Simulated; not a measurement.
A set of 12 reactions (redistribution), with CCSD(T)/CBS values in kJ/mol:

| reaction | ΔE |
| --- | --- |
| `C[SiH]([AlH2])N[SiH3]` + `F/C=C1/C[SiH2]1` → `C[SiH](F)N[SiH3]` + `[AlH2]/[CH]=C1/C[SiH2]1` | -240.5 |
| `[Cl][Zr]([Cl])([Cl])[Br]` + `C[SiH2][SiH](F)F` → `[F][Zr]([Cl])([Cl])[Br]` + `C[SiH2][SiH](F)Cl` | 28.6 |
| `C#C[SiH](OC)OC` + `C#[C][AlH][CH3]` → `CO[SiH2]OC` + `C#[C][Al]([CH3])[C]#C` | -23.3 |
| `CS[SiH2][SiH3]` + `B[S][AlH][NH2]` → `CS[SiH2][AlH][NH2]` + `BS[SiH3]` | 51.8 |
| `N[SiH2][SiH2]F` + `O[SiH2]O[SiH2]Cl` → `O[SiH2]O[SiH2]F` + `N[SiH2][SiH2]Cl` | -17.9 |
| `NB(S)Br` + `C[CH2][GeH3]` → `NBS` + `C[CH]([GeH3])Br` | 118.4 |
| `BO[Si](C)(O)O` + `C[SiH](O)O[SiH3]` → `C[SiH](O)O[Si](C)(O)O` + `BO[SiH3]` | -0.7 |
| `OBB[SiH3]` + `[CH3][Al]([CH3])[F]` → `[CH3][Al]([CH3])[BH][SiH3]` + `OBF` | 51.9 |
| `O=C=N[Si](F)(Cl)Cl` + `[NH2][Ge]([F])([F])[F]` → `N[Si](F)(Cl)Cl` + `O=C=[N][Ge]([F])([F])[F]` | 12.1 |
| `C[O][Ge][SH]` + `[F][Zr]([F])([F])[SH]` → `C[O][Ge][F]` + `[F][Zr]([F])([SH])[SH]` | 46.3 |
| `[BH2][AlH][CH3]` + `N[Si]1(F)CO1` → `[CH3][AlH][BH]N` + `F[SiH]1CO1` | -64.7 |
| `[OH][AlH2]` + `NC(F)([SiH3])S` → `[OH][AlH][SH]` + `NC(F)[SiH3]` | -162.3 |

Isolated molecules relaxed with PBE0-D4/def2-TZVP; ΔE leaves out vibrations. CBS: MP2 limit from def2 TZ/QZ plus the TZ coupled-cluster correction, frozen cores. This one scheme is used for every species. Double bonds are as drawn, so ΔE can hold a change between cis and trans. Functionals use def2-TZVPP. B3LYP here is the variant with VWN-RPA as its local correlation; programs differ in this. Elements past krypton have def2 core potentials. For Br, Ge, Zr outer-core shells are correlated without core-valence functions, which leaves a few kJ/mol of doubt a bond. Scalar relativity is left out up to krypton. One conformer a species, not always the lowest. Close contacts that the SMILES don't draw, and that count in the energies: H···Al 2.00 Å in `C[SiH]([AlH2])N[SiH3]`.

Give the mean, mean absolute and largest difference (level minus CCSD(T)/CBS, kJ/mol) for: r2SCAN-D4, B3LYP-D4, ωB97X-V, B2PLYP, PBE, PBE0, B3LYP, HF/def2-TZVPP, MP2/def2-TZVPP, SCS-MP2/def2-TZVPP, CCSD(T)/def2-TZVPP, MP2/def2-QZVPP, MP2/CBS(def2), CCSD/CBS(def2). (Estimate.)

The calculation gave: 
```csv
level,mean,mean absolute,largest
r2SCAN-D4,1.4,3.9,18.6
B3LYP-D4,1.0,3.2,10.9
ωB97X-V,0.7,3.7,16.3
B2PLYP,-0.6,1.5,-4.8
PBE,1.0,8.4,44.0
PBE0,1.1,6.2,32.2
B3LYP,-0.2,3.4,9.3
HF/def2-TZVPP,-1.3,7.1,-20.6
MP2/def2-TZVPP,-0.9,2.4,-11.7
SCS-MP2/def2-TZVPP,-1.0,1.7,-10.1
CCSD(T)/def2-TZVPP,-0.6,1.4,-4.7
MP2/def2-QZVPP,-0.5,2.8,-15.1
MP2/CBS(def2),-0.3,3.0,-16.2
CCSD/CBS(def2),0.0,1.5,4.7
```

The largest T1 diagnostic in the set is 0.018, for `[F][Zr]([F])([SH])[SH]` (customary mark 0.02).

CCSD(T)/CBS is a level of theory with its own doubt, and the functionals carry their triple-zeta basis error, so these figures describe this set and don't rank the functionals.

Wall-clock times of runs on species here (5 to 18 atoms): PBE0-D4/def2-TZVPP single point (48 runs), 0.7 to 6 s each on 2 to 4 threads, plus one NVIDIA H100 GPU for 5 of the runs; r2SCAN-D4/def2-TZVPP single point (48 runs), 1.3 to 11 s each on 2 to 4 threads, plus one NVIDIA H100 GPU for 5 of the runs; wB97X-V/def2-TZVPP single point (48 runs), 2.2 to 18 s each on 2 to 4 threads, plus one NVIDIA H100 GPU for 5 of the runs; CCSD(T)/def2-QZVPP single point (5 runs), 7.5 to 80 s each on 2 threads, plus one NVIDIA H100 GPU for 3 of the runs; PBE0-D4/def2-TZVP relaxation (48 runs), 2.9 s to 2.1 min each on 2 to 4 threads, plus one NVIDIA H100 GPU for 6 of the runs; PBE0-D4/def2-TZVP vibrational analysis (35 runs), 22 s to 4.4 min each on 2 to 4 threads. They ran on various AMD EPYC, Arm Neoverse and Intel Xeon processors (where recorded). Some hosts and some GPUs were shared, so the times are rough. The program was a development build.
